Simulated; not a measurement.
The mendelevium ion Md55+, configuration [Kr] 4d10. All-electron calculation, scalar-relativistic Kohn-Sham, PBE, spin-polarised, spherical densities, finite nucleus; Fermi nuclear charge, rms radius 5.89 fm (estimated from 0.836 A^(1/3) + 0.57 fm). Program: a radial shooting solver on a logarithmic mesh with Libxc functionals.

Normalised radial functions P(r) = r R(r), r in bohr:

```
   r/bohr * 3d, o 4s, + 4d (the largest magnitude, 2.96, reaches the edge; | marks zero, & curves that meet)
 0.001637                             &    o
 0.001845                             &    o
 0.002064                             &    o
 0.002327                             &     o
 0.002624                             &     o
 0.002958                             &     o
 0.003336                             &     o
 0.003761                             &     o
  0.00424                             &     o
 0.004781                             &     o
 0.005348                             &     o
 0.006029                             &     o
 0.006798                             &    o
 0.007665                             &    o
 0.008642                             &   o
 0.009744                             +* o
  0.01099                             +*o
  0.01239                             o&
  0.01385                            o|&
  0.01562                           o |+*
  0.01761                         o   |+*
  0.01986                       o     | +*
  0.02239                      o      | + *
  0.02525                     o       |  + *
  0.02846                    o        |   + *
  0.03209                    o        |    +  *
   0.0359                    o        |     +  *
  0.04047                      o      |      +    *
  0.04563                        o    |        +    *
  0.05145                           o |         +      *
  0.05801                             | o        +       *
  0.06541                             |     o     +         *
  0.07375                             |        o   +          *
  0.08315                             |           o+            *
    0.093                             |           +o             *
   0.1049                             |         +  o             *
   0.1182                             |      +  o               *
   0.1333                             | +  o                  *
   0.1503                           +o|                    *
   0.1695                     &       |                 *
   0.1911               o+            |             *
   0.2154          o +                |         *
    0.241        o +                  |      *
   0.2717        o+                   |    *
   0.3063          &                  |  *
   0.3454             +o              |*
   0.3894                +  o         |*
   0.4391                    + o      *
    0.495                       + o   *
   0.5582                          +o *
   0.6243                           +o*
   0.7039                            +&
   0.7936                             &
   0.8948                             &
```

3d: eigenvalue -7493.9 eV, 0 radial nodes, <r> = 0.122 bohr, 90 % of the charge inside 0.187 bohr. 4s: eigenvalue -4516.2 eV, 3 radial nodes at r = 0.0129, 0.0551, 0.148 bohr, <r> = 0.260 bohr, 90 % of the charge inside 0.369 bohr. 4d: eigenvalue -3516.9 eV, 1 radial node at r = 0.142 bohr, <r> = 0.278 bohr, 90 % of the charge inside 0.405 bohr.

Timing: the calculation behind this took 0.18 s (wall time) on one thread (processor not recorded).
